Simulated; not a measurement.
Born–Oppenheimer molecular dynamics of a periodic cell of 14 atoms, Ac12HCl (surface Ac(111), adsorbate HCl). It goes on from the last frame of an earlier run, with new velocities.

These are results of DFT PBEsol, scalar-relativistic, plane waves, PAW, not measurements. Settings: accuracy low, cutoff 600 eV, k mesh 2x2x1, fermi-dirac smearing 0.1 eV, no spin polarisation.

```json
{
 "ensemble": "NVT, Langevin thermostat",
 "time step": "3 fs",
 "steps asked": "70",
 "set temperature": "1400 K",
 "friction": "0.005 /fs",
 "atoms held": "1 to 4",
 "seed": "890574"
}
```

First frame:

```xyz
14
Lattice="7.5095 0.0000 0.0000 3.7547 6.5034 0.0000 0.0000 0.0000 20.1315" Properties=species:S:1:pos:R:3
Ac 1.877 1.084 1.000
Ac 5.632 1.084 1.000
Ac 3.755 4.336 1.000
Ac 7.510 4.336 1.000
Ac 0.084 2.182 3.869
Ac 3.615 2.226 3.884
Ac 1.817 5.553 4.312
Ac 5.582 5.434 3.965
Ac 0.230 -0.309 7.344
Ac 4.084 0.147 7.566
Ac 1.816 3.194 7.087
Ac 5.676 3.321 6.824
Cl 4.827 0.878 10.461
H 5.031 -0.370 10.840
```

(1) What does the run give?

(2) What happens to the structure?

(3) How do temperature and energy run in time?

Results:

(1) The run went to its last step.

| Property | Result |
| --- | --- |
| steps done | 70 |
| time covered | 210 fs |
| mean temperature over the second half | 2576 K |
| spread of the potential energy over the second half | 56.8 meV per atom |
| mean potential energy of the second half above the start | -55.7 meV per atom |

The mean temperature of the second half is 84 % above the set value. A step of 3 fs is long for free X–H stretches (periods near 10 fs) and can bias their spread and the temperature. A run of 0.21 ps of so small a system gives no equilibrium averages. Limits of this set-up: coarse k mesh, thin slab, slab without dipole correction, no dispersion correction for a molecule that may bind weakly, a typed lattice constant that wasn't relaxed here, low accuracy level.

(2) Mean squared displacements from the first frame to the last: Ac 0.14 Å², Cl 5.23 Å², H 17.52 Å². Another seed would give other details.

(3) 
```csv
time (fs),T (K),potential energy less start (eV)
0,1400,0.000
6,2094,0.554
12,1516,1.253
18,1545,1.345
24,1665,1.069
30,1981,0.356
36,2314,-0.203
42,2356,-0.160
48,2289,0.451
54,1698,1.067
60,1436,1.188
66,1223,1.130
72,1343,0.904
78,1821,0.330
84,2960,-1.176
90,3127,-1.452
96,2721,-1.151
102,2506,-1.346
108,2066,-0.692
114,2186,-1.425
120,2705,-1.370
126,1437,0.981
132,1681,0.263
138,3011,-1.417
144,3157,-1.401
150,2542,-0.728
156,3475,-1.579
162,2578,-0.750
168,2034,0.180
174,2215,-0.205
180,2962,-1.257
186,3616,-1.995
192,2518,-0.715
198,3000,-1.433
204,2927,-1.224
210,3201,-1.345
```

Run time: 22 min on 4 threads of Intel(R) Xeon(R) Platinum 8488C (Sapphire Rapids), on a shared host, peak memory 6.6 GiB.
